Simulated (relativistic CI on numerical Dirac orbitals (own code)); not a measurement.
# Calculated levels, Ra LXX

Method of calculation: Dirac-Coulomb-Breit CI, separate exchange-only KLI orbitals for each configuration, model QED (radiative potential, 1s self-energy scaled to tabulated hydrogen-like ionisation energies), unscaled Slater integrals (own radial code, finite nucleus).

Configurations in the expansion (outside the closed core [Ne]): 3s2.3p6.3d, 3s2.3p5.3d2, 3s.3p6.3d2, 3s2.3p6.4s, 3s2.3p6.4p, 3s2.3p6.4d, 3s2.3p5.3d.4s, 3s2.3p6.4f, 3s2.3p5.3d.4p, 3s2.3p5.3d.4d, 3s2.3p5.3d.4f, 3s.3p6.3d.4s, 3p6.3d2.4p, 3s.3p6.3d.4p, 3s2.3p6.5s, 3s2.3p6.5p, 3s.3p6.3d.4d, 3s2.3p6.5d, 3s.3p6.3d.4f, 3s2.3p6.5f, 3s2.3p6.5g, 3p6.3d3, 3p5.3d4, 3p5.3d3.4s, 3p6.3d2.4s, 3p5.3d2.4s2, 3p6.3d2.4d, 3p5.3d3.4d, 3p5.3d2.4s.4d. Double excitations out of closed p, d and f shells are left out; levels of such configurations are missing from the list, as are those of other unlisted configurations, and high levels can miss mixing partners. These lack a partner that the ground configuration has and come out too high: 3s2.3p5.3d.4p, 3s2.3p5.3d.4f.

The lowest level is 3s2.3p6.3d 2D_3/2, with 100 % of that term; Hund's rules for 3s2.3p6.3d give 2D with J = 3/2, in agreement.

```csv
No.,Configuration,Term,J,E (Ry),%,Lifetime (s),jj configuration (%)
1,3s2.3p6.3d,2D,3/2,0.0000,100,,3d3/2 (100)
2,3s2.3p6.3d,2D,5/2,12.7542,100,3.45e-08,3d5/2 (100)
3,3s2.3p5.3d2,4D°,3/2,23.4630,35,2.02e-10,3p3/2^3 3d3/2^2 (100)
4,3s2.3p5.3d2,4D°,1/2,23.8218,78,3.53e-11,3p3/2^3 3d3/2^2 (97)
5,3s2.3p5.3d2,4F°,5/2,24.1169,32,6.59e-11,3p3/2^3 3d3/2^2 (99)
6,3s2.3p5.3d2,2G°,7/2,24.2530,36,6.42e-07,3p3/2^3 3d3/2^2 (100)
7,3s2.3p5.3d2,2P°,3/2,26.5395,35,1.68e-10,3p3/2^3 3d3/2^2 (99)
8,3s2.3p5.3d2,4D°,5/2,35.6346,49,2.96e-09,3p3/2^3 3d3/2 3d5/2 (100)
9,3s2.3p5.3d2,4G°,9/2,35.9783,69,2.62e-08,3p3/2^3 3d3/2 3d5/2 (100)
10,3s2.3p5.3d2,4F°,7/2,36.3402,48,5.49e-11,3p3/2^3 3d3/2 3d5/2 (99)
11,3s2.3p5.3d2,4D°,3/2,36.7525,48,2.05e-11,3p3/2^3 3d3/2 3d5/2 (99)
12,3s2.3p5.3d2,4P°,5/2,36.8925,41,5.80e-11,3p3/2^3 3d3/2 3d5/2 (99)
13,3s2.3p5.3d2,2H°,11/2,36.9682,74,6.84e-05,3p3/2^3 3d3/2 3d5/2 (99)
14,3s2.3p5.3d2,2G°,7/2,37.1364,42,3.16e-10,3p3/2^3 3d3/2 3d5/2 (100)
15,3s2.3p5.3d2,2S°,1/2,37.8092,35,8.52e-10,3p3/2^3 3d3/2 3d5/2 (100)
16,3s2.3p5.3d2,2F°,7/2,38.1927,36,1.54e-10,3p3/2^3 3d3/2 3d5/2 (99)
17,3s2.3p5.3d2,4D°,5/2,38.3585,49,1.24e-10,3p3/2^3 3d3/2 3d5/2 (100)
18,3s2.3p5.3d2,2G°,9/2,38.6281,64,8.76e-07,3p3/2^3 3d3/2 3d5/2 (99)
19,3s2.3p5.3d2,4S°,3/2,38.7176,37,1.51e-10,3p3/2^3 3d3/2 3d5/2 (99)
20,3s2.3p5.3d2,2D°,3/2,40.4365,46,4.79e-13,3p3/2^3 3d3/2 3d5/2 (98)
21,3s2.3p5.3d2,2F°,5/2,41.0049,81,3.94e-13,3p3/2^3 3d3/2 3d5/2 (98)
22,3s2.3p5.3d2,2P°,1/2,41.5623,74,3.70e-13,3p3/2^3 3d3/2 3d5/2 (97)
23,3s2.3p5.3d2,4G°,11/2,48.6654,74,1.91e-08,3p3/2^3 3d5/2^2 (99)
24,3s2.3p5.3d2,2D°,5/2,49.4661,53,2.14e-10,3p3/2^3 3d5/2^2 (100)
25,3s2.3p5.3d2,4F°,9/2,49.6721,50,1.72e-08,3p3/2^3 3d5/2^2 (99)
26,3s2.3p5.3d2,2F°,7/2,50.0144,51,4.03e-12,3p3/2^3 3d5/2^2 (99)
27,3s2.3p5.3d2,2P°,1/2,50.7199,59,1.56e-10,3p3/2^3 3d5/2^2 (100)
28,3s2.3p5.3d2,2F°,7/2,52.0700,46,1.21e-12,3p3/2^3 3d5/2^2 (98)
29,3s2.3p5.3d2,2P°,3/2,52.9229,52,1.27e-11,3p3/2^3 3d5/2^2 (100)
30,3s2.3p5.3d2,2D°,5/2,53.8714,57,3.43e-13,3p3/2^3 3d5/2^2 (98)
```

Energies count from the lowest computed level; ° marks odd parity; lifetimes are radiative, by E1, M1, E2, M2, E3 decay to levels of this space only. Filled j subshells are mostly left out of the jj labels.

The mean weight of the leading LS term, summed over parents, in these 30 levels is 55 %, and that of the leading jj configuration (from the same eigenvectors) 99 %, so jj coupling describes them better and the LS labels are nominal.

At this charge energies of transitions that change n are usually good to better than 1 %, and those within a shell (Δn = 0) to a few per cent.

LS names give the leading component of a level, which can be under half, so a name can repeat, a term be missing and a line seem to break the LS rules.

Timing: the run behind this took 2.7 s on one thread of Arm Neoverse V2. The host was shared with other jobs, which can slow a run.
